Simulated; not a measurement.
Reaction (substitution at a C–B bond): `BC(F)[SiH2][SiH3]` + H–F → `FC(F)[SiH2][SiH3]` + BH₃

Gas-phase electronic energies from the program, PBE0-D4/def2-TZVP geometries. CBS: MP2 limit from def2 TZ/QZ plus the TZ coupled-cluster correction, frozen cores. This one scheme is used for every species. Functionals use def2-TZVPP. Each species was taken in one conformer, which may not be the lowest.

| level | ΔE (kcal/mol) |
| --- | --- |
| ωB97M-V | 18.9 |
| HF/def2-TZVPP | 9.3 |
| SCS-MP2/def2-QZVPP | 18.9 |
| HF/CBS(def2) | 9.4 |

Question: What does CCSD(T)/CBS give? (Best estimate.)

Answer: the program gave: +20.8 kcal/mol. The listed levels differ from it by -1.9, -11.5, -1.9, -11.4 kcal/mol.

Largest T1 diagnostic among the species: 0.014.

In def2-TZVPP, CCSD(T) changes the Hartree–Fock value by +9.9 kcal/mol (the triples alone add +1.2 kcal/mol) and MP2 changes it by +12.0 kcal/mol. The D4 term adds +1.8 kcal/mol with B3LYP and +1.0 kcal/mol with PBE0; it sums over pairs of atoms, weighted by their polarisabilities, and B3LYP, whose exchange is more repulsive, gets the larger term.

B3LYP here is the variant with VWN-RPA as its local correlation; programs differ in this.

CCSD(T)/CBS has its own doubt, a few kJ/mol and more with outer-core shells, so smaller differences from it don't rank the levels.

Wall times of runs on species here (2 to 13 atoms): B97M-V/def2-TZVPP single point (2 runs), 0.45 to 1.1 s each on 2 threads; CCSD(T)/def2-TZVPP single point (4 runs), 0.25 s to 2.9 min each on 2 to 4 threads. They ran on Arm Neoverse V1 or Intel Xeon Platinum 8488C (where recorded). Some hosts were shared, and the program was a development build.
